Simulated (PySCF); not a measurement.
Ligands exchanged one at a time, Ga OCH3-C2H5. Gas-phase values, no solvent. One relaxed conformer stands for each flexible species; it need not be the lowest. Strings in code marks are SMILES.

The T1 excitation (TDA) from two functionals at the same geometries (PBE0-D3(BJ)/def2-SVP), both in PySCF: PBE-D3(BJ)/def2-TZVP and PBE0-D3(BJ)/def2-TZVP. Excitations are Tamm–Dancoff values on a coarser integration grid. The basis has no diffuse functions, so Rydberg states are missing or too high.

| species | PBE-D3(BJ)/def2-TZVP (eV) | PBE0-D3(BJ)/def2-TZVP (eV) |
|---|---|---|
| 0 of 3 OCH3 replaced by C2H5 (`C[O][Ga]([O]C)[O]C`) | 4.41 | 5.27 |
| 1 of 3 OCH3 replaced by C2H5 (`C[CH2][Ga]([O]C)[O]C`) | 4.80 | 5.60 |
| 2 of 3 OCH3 replaced by C2H5 (`C[CH2][Ga]([CH2]C)[O]C`) | 4.48 | 4.99 |
| 3 of 3 OCH3 replaced by C2H5 (`C[CH2][Ga]([CH2]C)[CH2]C`) | 4.14 | 4.58 |

Over these rows, drawn at random from the members with no instability flagged (it was tested for open shells, ions and some series alone), PBE minus PBE0-D3(BJ): mean -0.65 eV, from -0.85 eV to -0.44 eV.
